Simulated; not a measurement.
Reactions of `BBCC`.

Isolated molecules relaxed with PBE0-D4/def2-TZVP; ΔE leaves out vibrations. CCSD(T)/CBS is the MP2 limit (def2-TZVPP, def2-QZVPP) plus CCSD(T) − MP2 in def2-TZVPP, frozen cores. This one scheme is used for every species. DFT in def2-TZVPP. No spin–orbit coupling; open shells (•) take unrestricted orbitals. For Br outer-core shells are correlated without core-valence functions, which leaves a few kJ/mol of doubt a bond. Scalar relativity is left out up to krypton. One conformer a species, not always the lowest.

```
                                                     reaction  ωB97M-V (eV)  PBE0-D4 (eV)  CCSD(T)/CBS(def2) (eV)
               `BBCC` + `[OH][AlH2]` → `BB[O][AlH2]` + ethane         -1.28         -1.24                   -1.28
                              `BBCC` + CH₃NH₂ → `CCBNC` + BH₃         -1.61         -1.52                   -1.62
                                `BBCC` → `[BH]CC`• + `[BH2]`•          4.75          4.58                    4.63
                                    `BBCC` + H₂ → `BBC` + CH₄         -0.80         -0.80                   -0.79
                              `BBCC` + ethane → `CCBCC` + BH₃         -0.02          0.07                   -0.03
                                `BBCC` + NH₃ → `BBN` + ethane         -1.34         -1.33                   -1.32
`BBCC` + `N=C(O)[SiH2][SiH3]` → `BBC(=N)O` + `CC[SiH2][SiH3]`          0.11          0.10                    0.11
                               `BBCC` + CH₃OH → `BBCOC` + CH₄          0.24          0.26                    0.30
                               `BBCC` + HBr → `BBBr` + ethane         -0.89         -0.91                   -0.96
                           `BBCC` → `BBC` + `[CH2]` (triplet)          4.45          4.40                    4.43
```

Largest T1 diagnostic: 0.015, for `BBC(=N)O`.

Wall times of runs on species here (2 to 16 atoms): PBE0-D4/def2-TZVPP single point (23 runs), 0.05 to 14 s each; B97M-V/def2-TZVPP single point (20 runs), 0.15 to 24 s each; wB97M-V/def2-TZVPP single point (23 runs), 0.15 to 31 s each; PBE0-D4/def2-TZVP relaxation (23 runs), 0.15 s to 7 min each; MP2/def2-QZVPP single point (13 runs), 4.9 s to 1.7 min each; PBE0-D4/def2-TZVP vibrational analysis (20 runs), 0.15 s to 6.5 min each. They ran on 2 to 4 threads of various AMD EPYC, Arm Neoverse and Intel Xeon processors (where recorded). Some hosts were shared with other jobs. The program was a development build.
